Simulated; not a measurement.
The numbers below are computed, except where a source is named.
Problem. The mean radii <r> (bohr) of the occupied orbitals of an atom or ion are listed with their occupations. Level of theory: Dirac Kohn-Sham, SOGGA, spin-unpolarised, spherical densities, point nucleus (a radial shooting solver on a logarithmic mesh with Libxc functionals).

| orbital | occ. | <r> |
|---|---|---|
| 1s1/2 | 2 | 0.01119 |
| 2s1/2 | 2 | 0.04610 |
| 2p1/2 | 2 | 0.03660 |
| 2p3/2 | 4 | 0.04864 |
| 3s1/2 | 2 | 0.1211 |
| 3p1/2 | 2 | 0.1130 |
| 3p3/2 | 4 | 0.1345 |
| 3d3/2 | 4 | 0.1151 |
| 3d5/2 | 6 | 0.1211 |
| 4s1/2 | 2 | 0.2607 |
| 4p1/2 | 2 | 0.2575 |
| 4p3/2 | 4 | 0.2978 |
| 4d3/2 | 4 | 0.2904 |
| 4d5/2 | 6 | 0.3017 |
| 4f5/2 | 6 | 0.2827 |
| 4f7/2 | 8 | 0.2880 |
| 5s1/2 | 2 | 0.5249 |
| 5p1/2 | 2 | 0.5388 |
| 5p3/2 | 4 | 0.6225 |
| 5d3/2 | 4 | 0.6733 |
| 5d5/2 | 6 | 0.7010 |
| 6s1/2 | 2 | 1.138 |
| 6p1/2 | 2 | 1.251 |
| 6p3/2 | 4 | 1.504 |
| 5f5/2 | 6 | 0.9228 |
| 5f7/2 | 8 | 0.9505 |
| 7s1/2 | 1 | 2.700 |

Name the element and its charge. Open shells, if any, are shared by 2j + 1.

Solution. Z = 104, rutherfordium, charge +3: Rf3+ in [Rn] 5f14 7s1. The 1s radius gives Z: for a bare nucleus <r> = (2 gamma + 1)/(2Z) with gamma = sqrt(1 - (Z/c)^2), 0.01107 bohr for Z = 104, and screening makes it slightly larger (0.01119 here). The occupations add up to 101, and the charge is Z minus that.

Timing: the run behind this took 0.24 s on one thread of Arm Neoverse V2. The host was shared with other jobs.
